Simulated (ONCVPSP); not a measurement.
**protactinium (Pa) ONCV: all-electron and pseudo phase curves**

```
Element                 : Pa (Z = 91)
Generator               : ONCVPSP 4.0.1
Type                    : optimised norm-conserving Vanderbilt (ONCV)
Functional              : PBE
Relativity              : fully relativistic
Frozen core             : [Xe] 4f14 5d10
Valence charge          : 13
Reference configuration : 5f2 6s2 6p6 6d1 7s2
Partial waves           : 6s+7s: rc 2.55 bohr, ncon 4, nbas 8, qcut 4.9 1/bohr, 2 projectors; 6p: rc 3.20 bohr, ncon 4, nbas 8, qcut 3.7 1/bohr, 2 projectors, debl 3.9 Ha; 6d: rc 2.85 bohr, ncon 4, nbas 8, qcut 3.8 1/bohr, 2 projectors, debl 2.3 Ha; 5f: rc 2.15 bohr, ncon 4, nbas 9, qcut 8.7 1/bohr, 2 projectors, debl 3.7 Ha
Local potential         : polynomial inside 2.05 bohr (lpopt 5, dvloc0 3 Ha)
Core correction         : Teter function, fcfact 6, rcfact 1.7
```

Open shells are filled in proportion to 2j + 1.

The phase is arctan(r·R′/R) of the radial function R(r), unwrapped; energies in Ha, scanned from -3 to 5 Ha. A pole is an energy at which the radial function vanishes at the test radius. The pseudo phase is shifted by a multiple of π to meet the all-electron one at the reference energy, and phase errors are pseudo minus all-electron; the curves can meet again beyond the range given. Levels narrower than the energy grid can be missing from the lists of poles.

Problem. For each channel, where are the poles, and over which energies does the pseudopotential scatter like the atom?

Solution.

```json
{"channel": "s", "radius (bohr)": "2.59", "reference energy (Ha)": "-0.15", "poles, all-electron": "-1.54, 2.53", "poles, pseudo": "-1.54, 2.42", "unbroken range about the reference energy with phases within 0.05 rad": "below 3.3", "phase error 1 Ha above the reference energy (rad)": "-0.003"}
{"channel": "p3/2", "radius (bohr)": "3.26", "reference energy (Ha)": "-0.75", "poles, all-electron": "-0.65, 1.79", "poles, pseudo": "-0.65, 1.77, 4.85", "unbroken range about the reference energy with phases within 0.05 rad": "below 0.2", "phase error 1 Ha above the reference energy (rad)": "+0.074"}
{"channel": "p1/2", "radius (bohr)": "3.26", "reference energy (Ha)": "-1.05", "poles, all-electron": "-1.00, 1.40, 4.92", "poles, pseudo": "-1.00, 1.36, 4.68", "unbroken range about the reference energy with phases within 0.05 rad": "below -0.1", "phase error 1 Ha above the reference energy (rad)": "-0.067"}
{"channel": "d5/2", "radius (bohr)": "2.89", "reference energy (Ha)": "-0.08", "poles, all-electron": "0.62, 4.07", "poles, pseudo": "0.61, 3.98", "unbroken range about the reference energy with phases within 0.05 rad": "below 4.9", "phase error 1 Ha above the reference energy (rad)": "-0.001"}
{"channel": "d3/2", "radius (bohr)": "2.89", "reference energy (Ha)": "-0.10", "poles, all-electron": "0.54, 3.93", "poles, pseudo": "0.54, 3.87", "unbroken range about the reference energy with phases within 0.05 rad": "below 4.9", "phase error 1 Ha above the reference energy (rad)": "-0.001"}
{"channel": "f7/2", "radius (bohr)": "2.18", "reference energy (Ha)": "-0.07", "poles, all-electron": "0.28, 4.58", "poles, pseudo": "0.28, 4.60", "unbroken range about the reference energy with phases within 0.05 rad": "below 1.6", "phase error 1 Ha above the reference energy (rad)": "+0.008"}
{"channel": "f5/2", "radius (bohr)": "2.18", "reference energy (Ha)": "-0.10", "poles, all-electron": "0.23, 4.52", "poles, pseudo": "0.24, 4.54", "unbroken range about the reference energy with phases within 0.05 rad": "below 1.6", "phase error 1 Ha above the reference energy (rad)": "+0.009"}
```

Phases in the p3/2 channel:

| E (Ha) | all-electron | pseudo |
| --- | --- | --- |
| -2.98 | 1.415 | 1.416 |
| -2.76 | 1.407 | 1.408 |
| -2.54 | 1.397 | 1.398 |
| -2.32 | 1.385 | 1.386 |
| -2.10 | 1.371 | 1.372 |
| -1.88 | 1.351 | 1.353 |
| -1.66 | 1.325 | 1.327 |
| -1.44 | 1.284 | 1.287 |
| -1.22 | 1.208 | 1.212 |
| -1.00 | 0.959 | 0.968 |
| -0.78 | -1.176 | -1.176 |
| -0.56 | -1.673 | -1.670 |
| -0.34 | -1.820 | -1.814 |
| -0.12 | -1.974 | -1.960 |
| 0.10 | -2.268 | -2.232 |
| 0.32 | -3.075 | -2.986 |
| 0.54 | -4.018 | -3.980 |
| 0.76 | -4.366 | -4.357 |
| 0.98 | -4.513 | -4.510 |
| 1.20 | -4.593 | -4.594 |
| 1.42 | -4.647 | -4.649 |
| 1.64 | -4.688 | -4.690 |
| 1.86 | -4.723 | -4.726 |
| 2.08 | -4.757 | -4.760 |
| 2.30 | -4.793 | -4.796 |
| 2.52 | -4.839 | -4.841 |
| 2.74 | -4.905 | -4.908 |
| 2.96 | -5.030 | -5.031 |
| 3.18 | -5.379 | -5.379 |
| 3.40 | -6.660 | -6.686 |
| 3.62 | -7.407 | -7.431 |
| 3.84 | -7.604 | -7.625 |
| 4.06 | -7.689 | -7.712 |
| 4.28 | -7.738 | -7.764 |
| 4.50 | -7.771 | -7.802 |
| 4.72 | -7.795 | -7.835 |
| 4.94 | -7.815 | -7.869 |

The ONCVPSP run behind this needed 12 s of wall time on one thread (processor not recorded).
